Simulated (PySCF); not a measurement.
[(Me)2Al]2S, C4H12Al2S.
Cartesian coordinates in Å at the PBE0-D3(BJ)/def2-SVP level; atoms count from 1:
```xyz
19
C4H12Al2S angstrom
Al    -1.042   -1.465    0.120
C     -2.345   -2.800   -0.457
C     -1.111   -0.670    1.906
S      0.527   -0.983   -1.346
Al     1.303    0.988   -0.766
C      0.281    2.246    0.330
C      3.064    1.418   -1.494
H     -2.991   -3.150    0.363
H     -1.848   -3.677   -0.902
H     -2.999   -2.383   -1.242
H     -1.974    0.014    1.994
H     -0.214   -0.104    2.197
H     -1.272   -1.465    2.655
H      0.338    3.255   -0.112
H     -0.782    1.987    0.452
H      0.716    2.325    1.342
H      3.398    2.439   -1.255
H      3.820    0.713   -1.108
H      3.068    1.304   -2.591
```

The calculation used delta-SCF UKS SCAN, pcX-2 on the ionised atom, pcseg-1 elsewhere, spin-free X2C in PySCF. The ground state was rerun for each ionised atom, in the same mixed basis as its hole state.

| ionised atom | basis functions | E(ionised) (Eh) | binding energy (eV) |
| --- | --- | --- | --- |
| C2 | 201 | -1033.95514 | 289.522 |
| Al1 | 212 | -987.06863 | 1566.338 |
| S4 | 212 | -953.75917 | 2475.316 |

Task: Fill in the total energy of each ground state.

Result: With binding energy = E(ionised) − E(ground) and 27.2114 eV a hartree:

```json
{"atom": "C2", "binding energy (Eh)": "10.6397", "E(ground) (Eh)": "-1044.5949"}
{"atom": "Al1", "binding energy (Eh)": "57.5619", "E(ground) (Eh)": "-1044.6305"}
{"atom": "S4", "binding energy (Eh)": "90.9662", "E(ground) (Eh)": "-1044.7254"}
```

Task: How much do the ground-state energies differ, and what would follow from using one of them for all holes?

Result: They run from -1044.7254 Eh (core basis on S4) to -1044.5949 Eh (on C2), 0.1305 Eh or 3.55 eV apart, for one and the same state in different bases and grids. Pairing the ion of C2 with the ground state of S4 would put its binding energy 3.55 eV too high.

Only 1s holes are shown. Topologically equivalent atoms share the value of their first member; where this conformer doesn't relate them by symmetry, their own values could differ. Geometry: PBE0-D3(BJ)/def2-SVP, one conformer, isolated molecule.

Time: 56 s wall; peak memory 0.85 GiB. Hardware: Arm Neoverse V1, one thread, on a shared host.
